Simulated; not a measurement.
Total energies of [W(C7H7)(CO)3]+ (C₁₀H₇O₃W⁺) from the program at PBE-D4/def2-SVP, gas phase (1 Eh = 27.2114 eV = 2625.5 kJ/mol). The reference geometry is relaxed at r2SCAN-D4/def2-SVP.

```csv
state,geometry,energy (Eh)
charge 1 singlet,reference,-676.80271
charge 2 doublet,reference,-676.34517
charge 0 doublet,reference,-677.00138
charge 1 triplet,relaxed at r2SCAN-D4/def2-SVP,-676.73107
```

In the def2 sets W takes a core potential; there is no spin–orbit coupling.

Q: Work out the vertical ionisation energy to the doublet.

A: E(charge 2 doublet) − E(charge 1 singlet) = -676.34517 − (-676.80271) = 0.45754 Eh = 12.45 eV. For comparison, −ε of the highest occupied level is 9.98 eV at this level, 2.47 eV less.

Q: Work out the vertical electron affinity, to the doublet.

A: E(charge 1 singlet) − E(charge 0 doublet) = -676.80271 − (-677.00138) = 0.19867 Eh = 5.41 eV.

Q: Give the fundamental gap IE − EA, the Mulliken electronegativity (IE + EA)/2 and the hardness (IE − EA)/2.

A: From the values in Eh: IE − EA = 0.45754 − 0.19867 = 0.25887 Eh = 7.04 eV; (IE + EA)/2 = 8.93 eV; (IE − EA)/2 = 3.52 eV. The HOMO–LUMO gap of the same run is 2.31 eV, 4.73 eV smaller than the fundamental gap.

Q: Which of the charge 1 states is lowest, and how far above it are the others?

A: The singlet. triplet: -676.73107 − (-676.80271) = 0.07164 Eh = 188.1 kJ/mol. A quintet, which d4 allows, wasn't run and may lie lower.

At PBE-D4/def2-SVP the gap within one spin of the charge 0 doublet nearly closes, so an electron or hole may be smeared out by delocalisation error.

Cost: 4 timed runs behind this (PBE-D4/def2-SVP single point; inputs of 21 atoms) took 5.5 to 40 s of wall time each, on 4 threads of Arm Neoverse V2. Launch command: `dft run in.yaml --threads 4 --pin off --events-out ev --progress --plain --max-ram 6963MiB`. The hosts were shared, so the times are rough. The program was a development build.
